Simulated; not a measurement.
The numbers below are computed, except where a source is named.
The protactinium ion Pa+ inside a hard spherical wall (all orbitals vanish at R), configuration held at [Rn] 5f2 7s2 and not refilled when levels cross. Code: a radial shooting solver on a logarithmic mesh with Libxc functionals. Model: scalar-relativistic Kohn-Sham, LDA (Slater exchange, VWN5 correlation), spin-unpolarised, spherical densities, finite nucleus; Fermi nuclear charge, rms radius 5.6995 fm. Eigenvalues in eV, with the zero of energy where the potential of the charges vanishes at infinity; a dash marks a level that is unbound or too diffuse for the functional's potential to be trusted. A positive occupied level is held by the wall or, in an anion where self-interaction has pushed it up, behind a barrier. The pressure on the wall is -dE/dV.

R (bohr),E (hartree),kinetic (hartree),e(6s),e(6p),e(7s),e(5f),"e(6d, empty)","e(7p, empty)",pressure (GPa)
free,-27176.8309,31769.267,-53.169,-29.754,-9.954,-9.724,-8.837,-5.821,0
20,-27176.8309,31769.267,-53.169,-29.754,-9.954,-9.724,-8.837,-5.821,< 0.0001
12,-27176.8309,31769.267,-53.167,-29.753,-9.953,-9.722,-8.835,-5.810,0.000523
10,-27176.8305,31769.272,-53.146,-29.732,-9.934,-9.701,-8.817,-5.731,0.0132
7,-27176.8091,31769.452,-52.609,-29.222,-9.336,-9.175,-8.326,-4.316,1.30
6,-27176.7563,31769.782,-51.856,-28.520,-8.225,-8.426,-7.554,-2.170,5.90
5,-27176.5765,31770.726,-50.254,-27.050,-5.104,-6.786,-5.650,3.185,29.8
3.5,-27174.8380,31778.678,-42.321,-19.148,17.166,2.094,6.325,35.042,588
3,-27172.3396,31788.999,-34.829,-10.480,42.577,10.761,19.553,67.446,1990

Run times: 9 timed runs behind this needed 0.21 to 0.24 s of wall time each (median 0.22 s), on one thread (processor not recorded).
